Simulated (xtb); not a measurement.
H₂F₄Ga₂, singlet, at the geometry of the source list (GFN-xTB shapes and energies of metal compounds can be far from the true ones); GFN0-xTB (xtb).

Input for xtb:
```
$ xtb mol.xyz --gfn 0 --opt --json

# file mol.xyz
8

Ga     1.26510000     0.00000000     0.00000000
Ga    -1.26510000     0.00000000    -0.00000000
H     -0.00000000     1.33270000    -0.00000000
F      2.08290000    -0.00000000     1.52740000
F      2.08290000    -0.00000000    -1.52740000
H     -0.00000000    -1.33270000    -0.00000000
F     -2.08290000    -0.00000000     1.52740000
F     -2.08290000    -0.00000000    -1.52740000
```

Output, abridged:

```
   ID    Z sym.   atoms
    1   31 Ga     1, 2
    2    1 H      3, 6
    3    9 F      4, 5, 7, 8

           -------------------------------------------------
          |                Calculation Setup                |
           -------------------------------------------------

molecular fragmentation (1/2 indicates fragments):
11111112
# atoms in fragment 1/2:     7     1
 fragment masses (1/2) :      198.46       19.00
CMA distance (Bohr)    :   5.348
constraining FC (au)   :  0.0500

           -------------------------------------------------
          |                 G F N 0 - x T B                 |
           -------------------------------------------------

          ...................................................
          :                      SETUP                      :
          :.................................................:
          :  # basis functions                  40          :
          :  # atomic orbitals                  38          :
          :  # shells                           18          :
          :  # electrons                        36          :
          :  electronic temp.          300.0000000     K    :
          :  accuracy                    1.0000000          :
          :  -> integral cutoff          0.2500000E+02      :
          :  -> integral neglect         0.1000000E-07      :
          ...................................................

         :::::::::::::::::::::::::::::::::::::::::::::::::::::
         ::                     SUMMARY                     ::
         :::::::::::::::::::::::::::::::::::::::::::::::::::::
         :: total energy             -19.280860414850 Eh    ::
         :: gradient norm              0.043407069915 Eh/a0 ::
         :: HOMO-LUMO gap              4.840481472104 eV    ::
         ::.................................................::
         :: H0 energy                -19.116236519250 Eh    ::
         :: repulsion energy           0.021132274744 Eh    ::
         :: electrostat energy        -0.183880058887 Eh    ::
         :: -> Gsolv                   0.000000000000 Eh    ::
         ::    -> Gsasa                0.000000000000 Eh    ::
         ::    -> Gshift               0.000000000000 Eh    ::
         :: dispersion energy         -0.001876111457 Eh    ::
         :: short-range corr.          0.000000000000 Eh    ::
         :: add. restraining           0.000000000000 Eh    ::
         :: total charge               0.000000000000 e     ::
         :::::::::::::::::::::::::::::::::::::::::::::::::::::

      -----------------------------------------------------------
     |                   =====================                   |
     |                        A N C O P T                        |
     |                   =====================                   |
     |               Approximate Normal Coordinate               |
     |                Rational Function Optimizer                |
      -----------------------------------------------------------
      -----------------------------------------------------------
     |                   =====================                   |
     |                        A N C O P T                        |
     |                   =====================                   |
     |               Approximate Normal Coordinate               |
     |                Rational Function Optimizer                |
      -----------------------------------------------------------

          ...................................................
          :                      SETUP                      :
          :.................................................:
          :   optimization level            normal          :
          :   max. optcycles                   200          :
          :   ANC micro-cycles                  20          :
          :   degrees of freedom                18          :
          :.................................................:
          :   RF solver                   davidson          :
          :   write xtbopt.log                true          :
          :   linear?                        false          :
          :   energy convergence         0.5000000E-05 Eh   :
          :   grad. convergence          0.1000000E-02 Eh/α :
          :   maxmium RF displ.          1.0000000          :
          :   Hlow (freq-cutoff)         0.1000000E-01      :
          :   Hmax (freq-cutoff)         5.0000000          :
          :   S6 in model hess.         20.0000000          :
          ...................................................

generating ANC from exact Hessian ...
Using Lindh-Hessian (1995)
 Shifting diagonal of input Hessian by    9.4638879460691491E-003
 Lowest  eigenvalues of input Hessian
    0.000000    0.000000    0.000000    0.000000    0.000000    0.000000
    0.010000    0.011407    0.013226    0.017033    0.017687    0.018160
    0.020759    0.020994    0.052792    0.054280    0.100841    0.107959
 Highest eigenvalues
    0.118015    0.137930    0.781325    0.797552    1.309527    1.312315

........................................................................
.............................. CYCLE    1 ..............................
........................................................................
 * total energy  :   -19.2808604 Eh     change        0.0000000E+00 Eh
   gradient norm :     0.0434071 Eh/α   predicted     0.0000000E+00 (   0.00%)
   displ. norm   :     0.3529267 α      lambda       -0.1313618E-01
   maximum displ.:     0.2691669 α      in ANC's #10, #14, #16, ...

........................................................................
.............................. CYCLE    2 ..............................
........................................................................
 * total energy  :   -19.2900683 Eh     change       -0.9207918E-02 Eh
   gradient norm :     0.0192564 Eh/α   predicted    -0.7386191E-02 ( -19.78%)
[...]
 * total energy  :   -19.2911176 Eh     change       -0.1049284E-02 Eh
 * total energy  :   -19.2917368 Eh     change       -0.6191959E-03 Eh
 * total energy  :   -19.2919745 Eh     change       -0.2376943E-03 Eh
 * total energy  :   -19.2930797 Eh     change       -0.1105181E-02 Eh
 * total energy  :   -19.2931932 Eh     change       -0.1135292E-03 Eh
 * total energy  :   -19.2932580 Eh     change       -0.6481727E-04 Eh
 * total energy  :   -19.2933152 Eh     change       -0.5721043E-04 Eh
 * total energy  :   -19.2933205 Eh     change       -0.5237681E-05 Eh
 * total energy  :   -19.2933208 Eh     change       -0.3628670E-06 Eh
   *** GEOMETRY OPTIMIZATION CONVERGED AFTER 11 ITERATIONS ***
[...]
          :  accuracy                    1.0000000          :
          :  -> integral cutoff          0.2500000E+02      :
          :  -> integral neglect         0.1000000E-07      :
          ...................................................

         :::::::::::::::::::::::::::::::::::::::::::::::::::::
         ::                     SUMMARY                     ::
         :::::::::::::::::::::::::::::::::::::::::::::::::::::
         :: total energy             -19.293320845298 Eh    ::
         :: gradient norm              0.000093051871 Eh/a0 ::
         :: HOMO-LUMO gap              5.744981563050 eV    ::
         ::.................................................::
         :: H0 energy                -19.140762983324 Eh    ::
         :: repulsion energy           0.028596319521 Eh    ::
         :: electrostat energy        -0.179286305543 Eh    ::
         :: -> Gsolv                   0.000000000000 Eh    ::
         ::    -> Gsasa                0.000000000000 Eh    ::
         ::    -> Gshift               0.000000000000 Eh    ::
         :: dispersion energy         -0.001867875952 Eh    ::
         :: short-range corr.          0.000000000000 Eh    ::
         :: add. restraining           0.000000000000 Eh    ::
         :: total charge              -0.000000000000 e     ::
         :::::::::::::::::::::::::::::::::::::::::::::::::::::

           -------------------------------------------------
          |                Property Printout                |
           -------------------------------------------------

    * Orbital Energies and Occupations

         #    Occupation            Energy/Eh            Energy/eV
      -------------------------------------------------------------
         1        2.0000           -0.8154210             -22.1887
       ...           ...                  ...                  ...
         6        2.0000           -0.4858111             -13.2196
         7        2.0000           -0.4510666             -12.2741
         8        2.0000           -0.4456280             -12.1262
         9        2.0000           -0.4440825             -12.0841
        10        2.0000           -0.4439308             -12.0800
        11        2.0000           -0.4428913             -12.0517
        12        2.0000           -0.4428282             -12.0500
        13        2.0000           -0.4422031             -12.0330
        14        2.0000           -0.4417419             -12.0204
        15        2.0000           -0.4417250             -12.0199
        16        2.0000           -0.4416427             -12.0177
        17        2.0000           -0.4403199             -11.9817
        18        2.0000           -0.4402989             -11.9811 (HOMO)
        19                         -0.2291748              -6.2362 (LUMO)
        20                         -0.1607609              -4.3745
        21                         -0.1183859              -3.2214
        22                         -0.1146813              -3.1206
        23                         -0.0794326              -2.1615
        24                         -0.0455487              -1.2394
        25                          0.0265998               0.7238
        26                          0.0301821               0.8213
        27                          0.0601689               1.6373
        28                          0.0772937               2.1033
        29                          0.1010475               2.7496
       ...                                ...                  ...
        38                          8.0436233             218.8781
      -------------------------------------------------------------
                  HL-Gap            0.2111242 Eh            5.7450 eV
             Fermi-level            0.0000000 Eh            0.0000 eV

     #   Z          covCN         q      C6AA      α(0)
     1  31 Ga       4.048     0.620   237.263    33.731
     2  31 Ga       4.048     0.620   237.263    33.731
     3   1 H        1.688    -0.080     4.862     3.442
     4   9 F        0.694    -0.270    12.050     4.000
     5   9 F        0.694    -0.270    12.050     4.000
     6   1 H        1.688    -0.080     4.862     3.442
     7   9 F        0.694    -0.270    12.050     4.000
     8   9 F        0.694    -0.270    12.050     4.000

 Mol. C6AA /au·bohr⁶  :       2273.341191
 Mol. C8AA /au·bohr⁸  :     153734.636837
 Mol. α(0) /au        :         90.347679

Wiberg/Mayer (AO) data.
largest (>0.10) Wiberg bond orders for each atom

 ---------------------------------------------------------------------------
     #   Z sym  total        # sym  WBO       # sym  WBO       # sym  WBO
 ---------------------------------------------------------------------------
     1  31 Ga   2.648 --     4 F    0.744     5 F    0.744     3 H    0.450
                             6 H    0.450     2 Ga   0.259
     2  31 Ga   2.648 --     7 F    0.744     8 F    0.744     3 H    0.450
                             6 H    0.450     1 Ga   0.259
     3   1 H    0.910 --     2 Ga   0.450     1 Ga   0.450
     4   9 F    0.760 --     1 Ga   0.744
     5   9 F    0.760 --     1 Ga   0.744
     6   1 H    0.910 --     2 Ga   0.450     1 Ga   0.450
     7   9 F    0.760 --     2 Ga   0.744
     8   9 F    0.760 --     2 Ga   0.744
 ---------------------------------------------------------------------------

Topologies differ in total number of bonds
Writing topology from bond orders to xtbtopo.mol

 dipole moment from electron density (au)
     X       Y       Z
   0.0000   0.0000   0.0000  total (Debye):    0.000

optimized geometry written to: xtbopt.xyz

           -------------------------------------------------
          | TOTAL ENERGY              -19.293320845298 Eh   |
          | GRADIENT NORM               0.000093051871 Eh/α |
          | HOMO-LUMO GAP               5.744981563050 eV   |
           -------------------------------------------------
```
